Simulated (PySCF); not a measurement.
Species: 1-chloro-3-ethylbenzene, C8H9Cl.
SMILES with atom numbers: `[CH3:1][CH2:2][c:3]1[cH:4][cH:5][cH:6][c:7]([Cl:8])[cH:9]1` (hydrogens: H10, H11, H12 on C1; H13, H14 on C2; H15 on C4; H16 on C5; H17 on C6; H18 on C9)

The same species was optimised twice, with GFN2-xTB and with PBE0-D3(BJ)/def2-SVP (PySCF), and the same property calculations (PySCF, gas phase) were run on both structures.

```
     coordinate  GFN2-xTB  PBE0-D3(BJ)/def2-SVP  change
      C3–C4 (Å)     1.389                 1.400  +0.011
      C3–C9 (Å)     1.389                 1.399  +0.010
      C4–C5 (Å)     1.383                 1.393  +0.010
      C7–C9 (Å)     1.384                 1.393  +0.009
      C5–C6 (Å)     1.384                 1.393  +0.009
      C6–C7 (Å)     1.385                 1.393  +0.008
      C2–C3 (Å)     1.502                 1.506  +0.004
      C1–C2 (Å)     1.530                 1.527  -0.003
     C7–Cl8 (Å)     1.732                 1.735  +0.003
   C1–C2–C3 (°)     110.3                 112.5    +2.2
   C4–C3–C9 (°)     118.9                 118.6    -0.3
   C3–C9–C7 (°)     120.0                 120.2    +0.2
   C2–C3–C4 (°)     120.8                 121.0    +0.2
   C2–C3–C9 (°)     120.2                 120.3    +0.1
   C3–C4–C5 (°)     120.7                 120.8    +0.1
   C5–C6–C7 (°)     118.8                 118.7    -0.1
   C4–C5–C6 (°)     120.5                 120.6    +0.1
C1–C2–C3–C4 (°)       -89                   -89       0
```

Rotational constants: A = 2497, B = 865.8, C = 679.4 MHz (GFN2-xTB) against A = 2466, B = 853.1, C = 668.6 MHz (PBE0-D3(BJ)/def2-SVP). Point groups within 0.08 Å: C1 and C1.

On the GFN2-xTB structure: HOMO (eV) -7.07 [PBE0/pcSseg-1]; LUMO (eV) -0.45 [PBE0/pcSseg-1]; dipole (D) 2.09 [PBE0/pcSseg-1]; GIAO shielding of C1 (ppm) 164.6 [PBE0/pcSseg-1]; GIAO shielding of C2 (ppm) 152.0 [PBE0/pcSseg-1]; GIAO shielding of C3 (ppm) 33.5 [PBE0/pcSseg-1]; GIAO shielding of C4 (ppm) 55.9 [PBE0/pcSseg-1]; GIAO shielding of C5 (ppm) 51.5 [PBE0/pcSseg-1]; GIAO shielding of C6 (ppm) 55.1 [PBE0/pcSseg-1]; GIAO shielding of C7 (ppm) 40.8 [PBE0/pcSseg-1]; GIAO shielding of Cl8 (ppm) 713.9 [PBE0/pcSseg-1].

What do these properties become on the PBE0-D3(BJ)/def2-SVP structure?

```
                                    property          level  on GFN2-xTB  on PBE0-D3(BJ)/def2-SVP  change
                                   HOMO (eV)  PBE0/pcSseg-1        -7.07                    -7.06   +0.01
                                   LUMO (eV)  PBE0/pcSseg-1        -0.45                    -0.51   -0.06
                                  dipole (D)  PBE0/pcSseg-1         2.09                     2.06   -0.03
energy, GFN2-xTB geometry as zero (kcal/mol)  PBE0/pcSseg-1          0.0                     -0.4    -0.4
                  GIAO shielding of C1 (ppm)  PBE0/pcSseg-1        164.6                    163.4    -1.2
                  GIAO shielding of C2 (ppm)  PBE0/pcSseg-1        152.0                    151.1    -0.9
                  GIAO shielding of C3 (ppm)  PBE0/pcSseg-1         33.5                     32.1    -1.4
                  GIAO shielding of C4 (ppm)  PBE0/pcSseg-1         55.9                     52.9    -3.0
                  GIAO shielding of C5 (ppm)  PBE0/pcSseg-1         51.5                     49.5    -2.0
                  GIAO shielding of C6 (ppm)  PBE0/pcSseg-1         55.1                     52.4    -2.7
                  GIAO shielding of C7 (ppm)  PBE0/pcSseg-1         40.8                     38.6    -2.2
                 GIAO shielding of Cl8 (ppm)  PBE0/pcSseg-1        713.9                    709.2    -4.7
```

The heavy atoms differ by 0.021 Å rms after alignment. Among bonds between heavy atoms C3–C4, C3–C9 and C4–C5 change most and about equally (+0.010 to +0.011 Å). Changes are differences of the printed values. Neither structure is proved a minimum here.

Conformer computed: `[CH3:1][CH2:2][c:3]1[cH:4][cH:5][cH:6][c:7]([Cl:8])[cH:9]1`: C1–C2–C3–C4 -89°.

Wall times with 18 atoms in the input: PBE0/pcSseg-1 NMR shielding (2 runs), 31 to 32 s each; PBE0-D3(BJ)/def2-SVP geometry optimisation, 74 s. They ran on one thread (processor not recorded). This isn't a like-for-like benchmark.
